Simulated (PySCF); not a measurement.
Input file for PySCF: R-BP86/LANL2DZ on FGaH4O (SMILES O.[F][GaH2]), a point of a bond scan (R = 1.315 Å).

```python
from pyscf import gto, scf, dft, mp
from pyscf.data.elements import chemcore

mol = gto.M(
    atom='''
    Ga    0.35456496   -0.41925866   -0.04569609
    H     0.62777610   -1.19264869    1.27827245
    H     1.26663665   -0.18702205   -1.29555498
    F    -1.41404782   -0.28321277   -0.43270988
    O     0.03842161    1.62799176    0.61154418
    H    -1.23988827    1.58981823    0.30689312
    H     0.44160570    2.30195500    0.05002015
    ''',
    basis='lanl2dz',
    ecp={'Ga': 'lanl2dz'},
    charge=0, spin=0, verbose=3, max_memory=1800)
mf = dft.RKS(mol, xc='b88,p86')
mf.conv_tol = 1e-8
mf.max_cycle = 100
mf.kernel()
if not mf.converged:
    mf = mf.newton().run(mf.mo_coeff, mf.mo_occ)
```

Output:

```
converged SCF energy = -179.569700714065
```

Self-consistency was reached.

Cost: around 2.9 core-seconds (rough).
